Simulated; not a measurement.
Born–Oppenheimer molecular dynamics of BClFH2N (6 atoms, charge 0, multiplicity 1). It goes on from the last frame of an earlier run, with new velocities.

Theory: RKS PBE/def2-SVP.

| Quantity | Value |
| --- | --- |
| ensemble | NVT, Langevin thermostat |
| time step | 0.5 fs |
| steps asked | 100 |
| set temperature | 300 K |
| friction | 0.05 /fs |
| seed | 334887 |

First frame:

```xyz
6
Properties=species:S:1:pos:R:3
B -0.083 -0.041 -0.047
F 0.004 -0.438 1.219
Cl 1.481 0.433 -0.860
N -1.275 0.039 -0.739
H -2.062 -0.495 -0.376
H -1.295 0.124 -1.750
```

(1) What does the run give?

(2) What happens to the structure?

(3) How do temperature and energy run in time?

Answers

(1) All steps were run.

```
steps done                                               : 100
time covered                                             : 50 fs
mean temperature over the second half                    : 204 K
spread of the potential energy over the second half      : 4.3 meV per atom
mean potential energy of the second half above the start : 3.2 meV per atom
```

The mean temperature of the second half is 32 % below the set value. A run of 0.05 ps of so small a system gives no equilibrium averages.

(2) The same pairs are bonded in the first frame and the last. Pairs count as bonded within 1.25 times the sum of covalent radii (0.12 Å more for H–H). Another seed would give other details.

(3) 
```
time (fs)  T (K)  potential energy less start (eV)
        0    250                             0.000
      1.5    208                             0.030
        3    236                             0.004
      4.5    288                            -0.014
        6    226                             0.062
      7.5    188                             0.084
        9    174                             0.069
     10.5    161                             0.112
       12    136                             0.143
     13.5    172                             0.130
       15    168                             0.097
     16.5    164                             0.084
       18    253                             0.043
     19.5    361                             0.004
       21    317                            -0.009
     22.5    208                             0.005
       24    127                             0.015
     25.5    173                             0.032
       27    115                             0.033
     28.5    135                             0.014
       30    129                            -0.002
     31.5    202                            -0.013
       33    194                            -0.011
     34.5    272                            -0.017
       36    282                            -0.013
     37.5    237                             0.020
       39    279                             0.000
     40.5    265                             0.000
       42    228                             0.059
     43.5    212                             0.047
       45    198                             0.032
     46.5    187                             0.043
       48    118                             0.057
     49.5    144                             0.048
```

Run time: 2.8 min on 1 thread of AMD EPYC 7R43 64-Core Processor (Zen 3), with other jobs on the host, peak memory 0.13 GiB.
